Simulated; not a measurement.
Reaction (isomerisation): `FC[S][SnH2][Cl]` → `C[S][SnH]([F])[Cl]`

Calculated with an electronic-structure code (gas phase, PBE0-D4/def2-TZVP geometries, no zero-point term in ΔE). CCSD(T)/CBS adds triple-zeta CCSD(T) − MP2 to the extrapolated MP2 energy (def2 sets, frozen cores). DFT in def2-TZVPP. B3LYP here is the variant with VWN-RPA as its local correlation; programs differ in this. Elements past krypton have def2 core potentials. For Sn outer-core shells are correlated without core-valence functions, which leaves a few kJ/mol of doubt a bond. Each species was taken in one conformer, which may not be the lowest.

```tsv
level	ΔE (kJ/mol)	difference from CCSD(T)/CBS
PBE-D4	-135.7	12.1
r2SCAN-D4	-142.1	5.7
PBE0-D4	-134.8	13.0
B3LYP-D4	-139.5	8.3
ωB97X-V	-138.0	9.8
ωB97M-V	-137.7	10.1
B2PLYP	-143.5	4.3
PBE	-135.7	12.1
r2SCAN	-142.1	5.7
PBE0	-134.8	13.0
B3LYP	-139.6	8.2
HF/def2-TZVPP	-138.1	9.7
MP2/def2-TZVPP	-146.6	1.2
SCS-MP2/def2-TZVPP	-144.2	3.6
CCSD/def2-TZVPP	-137.2	10.6
CCSD(T)/def2-TZVPP	-137.8	10.0
HF/def2-QZVPP	-142.0	5.8
MP2/def2-QZVPP	-153.7	-5.9
SCS-MP2/def2-QZVPP	-151.2	-3.4
HF/CBS(def2)	-142.5	5.3
MP2/CBS(def2)	-156.6	-8.8
CCSD/CBS(def2)	-147.2	0.6
CCSD(T)/CBS	-147.8	0
```

Largest T1 diagnostic among the species: 0.013.

CCSD(T)/CBS has its own doubt, a few kJ/mol and more with outer-core shells, so smaller differences from it don't rank the levels.

Wall-clock times of runs on species here (9 atoms): PBE-D4/def2-TZVPP single point (2 runs), 2.6 to 4.9 s each; B3LYP-D4/def2-TZVPP single point (2 runs), 5.5 to 11 s each; MP2/def2-QZVPP single point (2 runs), 18 to 37 s each; CCSD(T)/def2-TZVPP single point (2 runs), 4 to 8 min each. They ran on 4 threads of Arm Neoverse N1 (where recorded). Some hosts were shared with other jobs. The program was a development build.
